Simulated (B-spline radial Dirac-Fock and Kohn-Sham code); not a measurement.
# Kohn-Sham estimates against Dirac-Fock for the levels of Fr¹⁶⁺

System: Fr¹⁶⁺, [Xe] 4f14 5d3.

The density-functional columns are spherical, spin-unpolarised Dirac-Kohn-Sham results without Breit or QED terms: −ε is minus the orbital energy of the initial state and ΔSCF the difference of two total energies. The reference in the last column comes from Dirac-Fock energy differences between relaxed states, corrected for Breit and QED terms. All numbers are from a radial atomic solver, in eV; a selection of levels is shown. For the 1s level of heavy atoms much of the gap between ΔSCF and the reference is the Breit and QED part, -605.7 eV here; for other levels the error of the functional can be larger.

| level | LDA −ε | LDA ΔSCF | Dirac-Fock |
| --- | --- | --- | --- |
| K (1s) | 101347.2 | 102060.0 | 101462.2 |
| L1 (2s) | 18787.9 | 18930.3 | 18976.5 |
| L2 (2p1/2) | 18113.1 | 18296.2 | 18237.4 |
| L3 (2p3/2) | 15206.9 | 15355.5 | 15361.6 |
| M1 (3s) | 4870.3 | 4918.9 | 4985.0 |
| M2 (3p1/2) | 4560.6 | 4612.7 | 4653.2 |
| M3 (3p3/2) | 3900.8 | 3947.2 | 3993.8 |
| M4 (3d3/2) | 3394.1 | 3448.6 | 3463.0 |
| M5 (3d5/2) | 3256.4 | 3308.9 | 3327.6 |
| N1 (4s) | 1411.5 | 1437.2 | 1480.2 |
| N2 (4p1/2) | 1273.8 | 1299.6 | 1332.7 |
| N3 (4p3/2) | 1105.7 | 1130.0 | 1163.8 |
| N4 (4d3/2) | 881.8 | 906.0 | 925.1 |
| N5 (4d5/2) | 850.3 | 874.1 | 893.6 |
| N6 (4f5/2) | 556.9 | 581.0 | 580.7 |
| N7 (4f7/2) | 549.1 | 573.0 | 573.2 |
| O1 (5s) | 514.4 | 529.5 | 536.6 |
| O2 (5p1/2) | 461.3 | 476.0 | 475.8 |
| O3 (5p3/2) | 419.9 | 433.6 | 434.6 |
| O4,5 (5d) | 334.1 | 346.6 | 344.9 |

Values without a named source are computed, but for edge energies of neutral atoms, which are taken from tables.
